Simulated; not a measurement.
Consider the cleavage of the Si–Si bond: `CS[SiH2][SiH2]N` + H₂S → `CS[SiH2]S` + `N[SiH3]`.

Isolated molecules relaxed with PBE0-D4/def2-TZVP; ΔE leaves out vibrations. CCSD(T)/CBS adds triple-zeta CCSD(T) − MP2 to the extrapolated MP2 energy (def2 sets, frozen cores). This one scheme is used for every species. DFT in def2-TZVPP. B3LYP here is the variant with VWN-RPA as its local correlation; programs differ in this. One conformer a species, not always the lowest.

`CS[SiH2][SiH2]N`:

Z-matrix (Å, degrees):
```
C
S 1 1.816
H 1 1.090 2 111.0
H 1 1.090 2 106.8 3 118.5
H 1 1.090 2 111.4 3 -122.7
Si 2 2.142 1 99.5 3 61.8
Si 6 2.345 2 107.7 1 61.3
H 6 1.486 2 104.7 1 -179.1
H 6 1.491 2 110.6 1 -61.7
N 7 1.715 6 103.9 2 38.8
H 7 1.498 6 109.5 2 -84.5
H 7 1.490 6 112.1 2 158.5
H 10 1.008 7 119.1 6 -25.1
H 10 1.006 7 123.4 6 -178.7
```

H₂S:

```xyz
3

S    -0.513   -0.340    0.074
H     0.450   -0.301   -0.859
H     0.062    0.641    0.785
```

`CS[SiH2]S`:

Z-matrix (Å, degrees):
```
C
S 1 1.815
H 1 1.090 2 110.6
H 1 1.089 2 106.8 3 -118.8
H 1 1.090 2 110.9 3 122.4
Si 2 2.118 1 99.9 3 -55.2
S 6 2.138 2 113.7 1 58.3
H 6 1.485 2 112.2 1 -57.8
H 6 1.482 2 104.7 1 -178.7
H 7 1.344 6 94.4 2 59.4
```

`N[SiH3]`:

Cartesian coordinates in Å:
```
N 0.329 -0.992 -0.215
Si -0.300 0.564 0.161
H 1.027 -1.404 0.382
H 0.490 -1.244 -1.177
H -0.694 0.563 1.594
H 0.633 1.714 -0.042
H -1.485 0.799 -0.703
```

```json
{"level": "PBE0-D4", "ΔE (kJ/mol)": "-57.7", "difference from CCSD(T)/CBS": "7.2"}
{"level": "B3LYP-D4", "ΔE (kJ/mol)": "-61.6", "difference from CCSD(T)/CBS": "3.3"}
{"level": "PBE0", "ΔE (kJ/mol)": "-62.0", "difference from CCSD(T)/CBS": "2.9"}
{"level": "HF/def2-TZVPP", "ΔE (kJ/mol)": "-79.1", "difference from CCSD(T)/CBS": "-14.2"}
{"level": "MP2/def2-TZVPP", "ΔE (kJ/mol)": "-72.9", "difference from CCSD(T)/CBS": "-8.0"}
{"level": "CCSD/def2-TZVPP", "ΔE (kJ/mol)": "-64.9", "difference from CCSD(T)/CBS": "0.0"}
{"level": "CCSD(T)/def2-TZVPP", "ΔE (kJ/mol)": "-63.8", "difference from CCSD(T)/CBS": "1.1"}
{"level": "HF/def2-QZVPP", "ΔE (kJ/mol)": "-79.3", "difference from CCSD(T)/CBS": "-14.4"}
{"level": "HF/CBS(def2)", "ΔE (kJ/mol)": "-79.3", "difference from CCSD(T)/CBS": "-14.4"}
{"level": "MP2/CBS(def2)", "ΔE (kJ/mol)": "-73.9", "difference from CCSD(T)/CBS": "-9.0"}
{"level": "CCSD(T)/CBS", "ΔE (kJ/mol)": "-64.9", "difference from CCSD(T)/CBS": "0"}
```

Largest T1 diagnostic among the species: 0.011.

In def2-TZVPP, CCSD(T) changes the Hartree–Fock value by +15.2 kJ/mol (the triples alone add +1.0 kJ/mol) and MP2 changes it by +6.2 kJ/mol. The D4 term adds +6.9 kJ/mol with B3LYP and +4.3 kJ/mol with PBE0; it sums over pairs of atoms, weighted by their polarisabilities, and B3LYP, whose exchange is more repulsive, gets the larger term. From PBE to PBE0 (25 % exact exchange), in def2-TZVPP and without D4, ΔE moves by −3.2 kJ/mol.

CCSD(T)/CBS has its own doubt, a few kJ/mol and more with outer-core shells, so smaller differences from it don't rank the levels.

Wall-clock times of runs on species here (3 to 14 atoms): PBE0-D4/def2-TZVPP single point (4 runs), 0.25 to 4.4 s each on 2 to 4 threads, plus one NVIDIA H100 GPU for one of the runs; B3LYP-D4/def2-TZVPP single point (4 runs), 0.25 to 6.5 s each on 2 to 4 threads, plus one NVIDIA H100 GPU for one of the runs; CCSD(T)/def2-TZVPP single point (4 runs), 0.3 s to 4.8 min each on 2 to 4 threads, plus one NVIDIA H100 GPU for one of the runs; MP2/def2-QZVPP single point (2 runs), 6.5 to 25 s each on 2 threads, plus one NVIDIA H100 GPU for one of the runs; PBE0-D4/def2-TZVP relaxation (4 runs), 0.6 to 92 s each on 2 to 4 threads, plus one NVIDIA H100 GPU for one of the runs; CCSD(T)/def2-QZVPP single point (2 runs), 8 to 49 s each on 2 to 4 threads. They ran on various AMD EPYC and Arm Neoverse processors (where recorded). Some hosts and some GPUs were shared, so the times are rough. The program was a development build.
